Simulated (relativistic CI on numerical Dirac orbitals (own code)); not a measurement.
Energy levels of Cf XLV

Method of calculation: Dirac-Coulomb-Breit CI, orbitals from a KLI potential per configuration, model QED, unscaled Slater integrals (own radial code, finite nucleus).

CI space (outside the closed core [Ar] 3d10 4p6): 4s²4d¹⁰4f⁸, 4s²4d⁹4f⁹, 4s²4d⁸4f¹⁰, 4s²4d¹⁰4f⁷5s, 4s²4d¹⁰4f⁶5s², 4s4d¹⁰4f⁹, 4s²4d¹⁰4f⁷6s, 4d¹⁰4f¹⁰, 4s²4d¹⁰4f⁷7s, 4s4d¹⁰4f⁷5s². Levels of other configurations are missing.

The lowest level is 4s²4d¹⁰4f⁸ ⁵G6, with 33 % of that term; Hund's rules for 4s²4d¹⁰4f⁸ give ⁷F with J = 6, of which the calculation keeps J, while another term leads.

| No. | Configuration | Term | J | E (cm⁻¹) | % | Landé g | jj configuration (%) |
| --- | --- | --- | --- | --- | --- | --- | --- |
| 1 | 4s²4d¹⁰4f⁸ | ⁵G | 6 | 0 | 33 | 1.254 | 4f7/2^2 (85) |
| 2 | 4s²4d¹⁰4f⁸ | ³F | 4 | 13800 | 25 | 1.255 | 4f7/2^2 (89) |
| 3 | 4s²4d¹⁰4f⁸ | ³P | 2 | 55400 | 26 | 1.292 | 4f7/2^2 (82) |
| 4 | 4s²4d¹⁰4f⁸ | ³P | 0 | 105324 | 38 |  | 4f7/2^2 (59) |
| 5 | 4s²4d¹⁰4f⁸ | ⁷F | 5 | 110020 | 44 | 1.340 | 4f5/2^5 4f7/2^3 (85) |
| 6 | 4s²4d¹⁰4f⁸ | ⁷F | 6 | 121468 | 34 | 1.149 | 4f5/2^5 4f7/2^3 (78) |
| 7 | 4s²4d¹⁰4f⁸ | ⁷F | 3 | 124342 | 31 | 1.315 | 4f5/2^5 4f7/2^3 (87) |
| 8 | 4s²4d¹⁰4f⁸ | ⁵D | 1 | 148239 | 38 | 1.311 | 4f5/2^5 4f7/2^3 (81) |
| 9 | 4s²4d¹⁰4f⁸ | ⁵D | 4 | 151012 | 25 | 1.113 | 4f5/2^5 4f7/2^3 (84) |
| 10 | 4s²4d¹⁰4f⁸ | ³M | 10 | 160642 | 40 | 1.097 | 4f5/2^5 4f7/2^3 (95) |
| 11 | 4s²4d¹⁰4f⁸ | ³I | 7 | 163954 | 27 | 1.106 | 4f5/2^5 4f7/2^3 (97) |
| 12 | 4s²4d¹⁰4f⁸ | ³K | 8 | 180504 | 33 | 1.098 | 4f5/2^5 4f7/2^3 (94) |
| 13 | 4s²4d¹⁰4f⁸ | ³G | 5 | 181133 | 19 | 1.111 | 4f5/2^5 4f7/2^3 (93) |
| 14 | 4s²4d¹⁰4f⁸ | ³L | 9 | 189422 | 27 | 1.103 | 4f5/2^5 4f7/2^3 (92) |
| 15 | 4s²4d¹⁰4f⁸ | ³F | 3 | 191866 | 19 | 0.982 | 4f5/2^5 4f7/2^3 (90) |
| 16 | 4s²4d¹⁰4f⁸ | ³H | 6 | 195912 | 29 | 1.076 | 4f5/2^5 4f7/2^3 (93) |
| 17 | 4s²4d¹⁰4f⁸ | ³H | 5 | 195981 | 24 | 1.125 | 4f5/2^5 4f7/2^3 (96) |
| 18 | 4s²4d¹⁰4f⁸ | ³F | 2 | 204162 | 38 | 0.785 | 4f5/2^5 4f7/2^3 (83) |
| 19 | 4s²4d¹⁰4f⁸ | ³I | 7 | 210035 | 30 | 1.082 | 4f5/2^5 4f7/2^3 (94) |
| 20 | 4s²4d¹⁰4f⁸ | ⁵P | 2 | 223269 | 20 | 1.424 | 4f5/2^5 4f7/2^3 (65) |
| 21 | 4s²4d¹⁰4f⁸ | ⁵G | 4 | 225241 | 23 | 1.226 | 4f5/2^5 4f7/2^3 (61) |
| 22 | 4s²4d¹⁰4f⁸ | ⁵D | 3 | 230125 | 30 | 1.324 | 4f5/2^5 4f7/2^3 (87) |
| 23 | 4s²4d¹⁰4f⁸ | ⁵H | 6 | 235750 | 22 | 1.119 | 4f5/2^5 4f7/2^3 (81) |
| 24 | 4s²4d¹⁰4f⁸ | ³H | 4 | 238728 | 34 | 0.929 | 4f5/2^5 4f7/2^3 (89) |
| 25 | 4s²4d¹⁰4f⁸ | ³F | 2 | 239407 | 20 | 1.193 | 4f5/2^5 4f7/2^3 (72) |
| 26 | 4s²4d¹⁰4f⁸ | ³K | 8 | 243724 | 34 | 1.092 | 4f5/2^5 4f7/2^3 (87) |
| 27 | 4s²4d¹⁰4f⁸ | ⁷F | 4 | 245916 | 34 | 1.371 | 4f5/2^4 4f7/2^4 (73) |
| 28 | 4s²4d¹⁰4f⁸ | ³H | 5 | 252085 | 25 | 1.067 | 4f5/2^5 4f7/2^3 (68) |
| 29 | 4s²4d¹⁰4f⁸ | ³P | 0 | 261506 | 37 |  | 4f5/2^4 4f7/2^4 (48) |
| 30 | 4s²4d¹⁰4f⁸ | ⁵F | 1 | 263062 | 29 | 0.811 | 4f5/2^5 4f7/2^3 (78) |
| 31 | 4s²4d¹⁰4f⁸ | ³P | 2 | 265753 | 41 | 1.318 | 4f5/2^4 4f7/2^4 (68) |
| 32 | 4s²4d¹⁰4f⁸ | ³H | 6 | 266915 | 22 | 1.117 | 4f5/2^4 4f7/2^4 (79) |
| 33 | 4s²4d¹⁰4f⁸ | ³I | 7 | 275400 | 30 | 1.107 | 4f5/2^5 4f7/2^3 (87) |
| 34 | 4s²4d¹⁰4f⁸ | ³G | 5 | 276846 | 27 | 1.189 | 4f5/2^4 4f7/2^4 (59) |
| 35 | 4s²4d¹⁰4f⁸ | ¹S | 0 | 279146 | 36 |  | 4f5/2^4 4f7/2^4 (53) |
| 36 | 4s²4d¹⁰4f⁸ | ³F | 3 | 286502 | 35 | 1.046 | 4f5/2^5 4f7/2^3 (85) |
| 37 | 4s²4d¹⁰4f⁸ | ⁵H | 7 | 290386 | 42 | 1.105 | 4f5/2^4 4f7/2^4 (94) |
| 38 | 4s²4d¹⁰4f⁸ | ³I | 6 | 292877 | 24 | 1.060 | 4f5/2^5 4f7/2^3 (54) |
| 39 | 4s²4d¹⁰4f⁸ | ⁵L | 10 | 298795 | 41 | 1.050 | 4f5/2^4 4f7/2^4 (94) |
| 40 | 4s²4d¹⁰4f⁸ | ⁵L | 9 | 300485 | 52 | 1.091 | 4f5/2^4 4f7/2^4 (90) |
| 41 | 4s²4d¹⁰4f⁸ | ⁵L | 8 | 301817 | 44 | 1.101 | 4f5/2^4 4f7/2^4 (93) |
| 42 | 4s²4d¹⁰4f⁸ | ³D | 1 | 301822 | 69 | 0.681 | 4f5/2^5 4f7/2^3 (84) |
| 43 | 4s²4d¹⁰4f⁸ | ⁵D | 3 | 304066 | 17 | 1.146 | 4f5/2^4 4f7/2^4 (76) |
| 44 | 4s²4d¹⁰4f⁸ | ⁵G | 4 | 306973 | 26 | 1.015 | 4f5/2^4 4f7/2^4 (82) |
| 45 | 4s²4d¹⁰4f⁸ | ³G | 4 | 308546 | 26 | 1.022 | 4f5/2^4 4f7/2^4 (50) |
| 46 | 4s²4d¹⁰4f⁸ | ⁵H | 6 | 315780 | 33 | 1.088 | 4f5/2^4 4f7/2^4 (83) |
| 47 | 4s²4d¹⁰4f⁸ | ⁵G | 5 | 319108 | 19 | 1.051 | 4f5/2^4 4f7/2^4 (91) |
| 48 | 4s²4d¹⁰4f⁸ | ³O | 12 | 325174 | 67 | 1.049 | 4f5/2^4 4f7/2^4 (99) |
| 49 | 4s²4d¹⁰4f⁸ | ³N | 11 | 325486 | 53 | 1.045 | 4f5/2^4 4f7/2^4 (100) |
| 50 | 4s²4d¹⁰4f⁸ | ³F | 2 | 325969 | 36 | 0.924 | 4f5/2^5 4f7/2^3 (69) |
| 51 | 4s²4d¹⁰4f⁸ | ¹L | 8 | 329593 | 26 | 1.053 | 4f5/2^4 4f7/2^4 (95) |
| 52 | 4s²4d¹⁰4f⁸ | ¹G | 4 | 330807 | 23 | 1.001 | 4f5/2^5 4f7/2^3 (50) |
| 53 | 4s²4d¹⁰4f⁸ | ⁵K | 9 | 331746 | 41 | 1.062 | 4f5/2^4 4f7/2^4 (97) |
| 54 | 4s²4d¹⁰4f⁸ | ⁵H | 3 | 331870 | 38 | 0.799 | 4f5/2^4 4f7/2^4 (87) |
| 55 | 4s²4d¹⁰4f⁸ | ³G | 3 | 333012 | 26 | 0.925 | 4f5/2^5 4f7/2^3 (55) |
| 56 | 4s²4d¹⁰4f⁸ | ⁵G | 6 | 333545 | 21 | 1.063 | 4f5/2^4 4f7/2^4 (93) |
| 57 | 4s²4d¹⁰4f⁸ | ³G | 4 | 335967 | 29 | 1.148 | 4f5/2^4 4f7/2^4 (58) |
| 58 | 4s²4d¹⁰4f⁸ | ⁵I | 7 | 336660 | 37 | 1.084 | 4f5/2^4 4f7/2^4 (92) |
| 59 | 4s²4d¹⁰4f⁸ | ⁵G | 2 | 337092 | 34 | 0.945 | 4f5/2^4 4f7/2^4 (84) |
| 60 | 4s²4d¹⁰4f⁸ | ³H | 5 | 338795 | 31 | 1.012 | 4f5/2^4 4f7/2^4 (59) |
| 61 | 4s²4d¹⁰4f⁸ | ⁵P | 1 | 342356 | 34 | 1.580 | 4f5/2^4 4f7/2^4 (84) |
| 62 | 4s²4d¹⁰4f⁸ | ³I | 5 | 346267 | 20 | 1.013 | 4f5/2^4 4f7/2^4 (77) |
| 63 | 4s²4d¹⁰4f⁸ | ³M | 10 | 348054 | 70 | 1.066 | 4f5/2^4 4f7/2^4 (99) |
| 64 | 4s²4d¹⁰4f⁸ | ⁵P | 3 | 351733 | 25 | 1.253 | 4f5/2^4 4f7/2^4 (75) |
| 65 | 4s²4d¹⁰4f⁸ | ⁵G | 4 | 352621 | 26 | 1.083 | 4f5/2^4 4f7/2^4 (89) |
| 66 | 4s²4d¹⁰4f⁸ | ³P | 1 | 355829 | 30 | 1.156 | 4f5/2^4 4f7/2^4 (71) |
| 67 | 4s²4d¹⁰4f⁸ | ⁵H | 7 | 356262 | 33 | 1.119 | 4f5/2^4 4f7/2^4 (95) |
| 68 | 4s²4d¹⁰4f⁸ | ⁵F | 2 | 357977 | 26 | 1.280 | 4f5/2^4 4f7/2^4 (86) |
| 69 | 4s²4d¹⁰4f⁸ | ³K | 8 | 360216 | 45 | 1.042 | 4f5/2^4 4f7/2^4 (98) |
| 70 | 4s²4d¹⁰4f⁸ | ³H | 6 | 361649 | 19 | 1.034 | 4f5/2^4 4f7/2^4 (88) |

Energies count from the lowest computed level. Filled j subshells are mostly left out of the jj labels.

The mean weight of the leading LS term, summed over parents, in these 70 levels is 32 %, and that of the leading jj configuration (from the same eigenvectors) 81 %, so jj coupling describes them better and the LS labels are nominal.

At this charge energies of transitions that change n are usually good to better than 1 %, and those within a shell (Δn = 0) to a few per cent.

LS names give the leading component of a level, which can be under half, so a name can repeat, a term be missing and a line seem to break the LS rules.

Timing: the calculation behind this took 19 s on one thread (processor not recorded).
